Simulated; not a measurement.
Species: Hg2+. Configuration: [Xe] 4f14 5d9.75 6p0.25 (fractional occupations, a model configuration). All-electron calculation, Dirac Kohn-Sham, PBE, spin-unpolarised, spherical densities, point nucleus; open shells fill j = l - 1/2 first. Program: a radial shooting solver on a logarithmic mesh with Libxc functionals.

Unscreened Slater integrals over Kohn-Sham orbitals (hartree). Large and small components are both included. Empty in this configuration: 6s1/2.

| integral | value |
|---|---|
| F0(6p1/2,6p1/2) | 0.31781 |
| F0(6p1/2,5d5/2) | 0.38537 |
| G3(6p1/2,5d5/2) | 0.057051 |
| F0(6p1/2,5d3/2) | 0.38742 |
| G1(6p1/2,5d3/2) | 0.066545 |
| F0(6p1/2,5p3/2) | 0.39958 |
| G2(6p1/2,5p3/2) | 0.022374 |
| F0(6p1/2,6s1/2) | 0.34422 |
| G1(6p1/2,6s1/2) | 0.22765 |
| F0(5d5/2,5d5/2) | 0.62246 |
| F2(5d5/2,5d5/2) | 0.32192 |
| F4(5d5/2,5d5/2) | 0.21300 |
| F0(5d5/2,5d3/2) | 0.63358 |
| F2(5d5/2,5d3/2) | 0.32760 |
| G2(5d5/2,5d3/2) | 0.32712 |
| G4(5d5/2,5d3/2) | 0.21662 |
| F0(5d5/2,5p3/2) | 0.70711 |
| F2(5d5/2,5p3/2) | 0.35146 |
| G1(5d5/2,5p3/2) | 0.42680 |
| G3(5d5/2,5p3/2) | 0.26401 |
| F0(5d5/2,6s1/2) | 0.44674 |
| G2(5d5/2,6s1/2) | 0.10943 |
| F0(5d3/2,5d3/2) | 0.64538 |
| F2(5d3/2,5d3/2) | 0.33426 |
| F0(5d3/2,5p3/2) | 0.72406 |
| F2(5d3/2,5p3/2) | 0.36534 |
| G1(5d3/2,5p3/2) | 0.45106 |
| G3(5d3/2,5p3/2) | 0.27914 |
| F0(5d3/2,6s1/2) | 0.45006 |
| G2(5d3/2,6s1/2) | 0.10055 |
| F0(5p3/2,5p3/2) | 0.84285 |
| F2(5p3/2,5p3/2) | 0.45384 |
| F0(5p3/2,6s1/2) | 0.46974 |
| G1(5p3/2,6s1/2) | 0.039521 |
| F0(6s1/2,6s1/2) | 0.38119 |

Timing: the calculation behind this needed 0.22 s on one thread (processor not recorded).
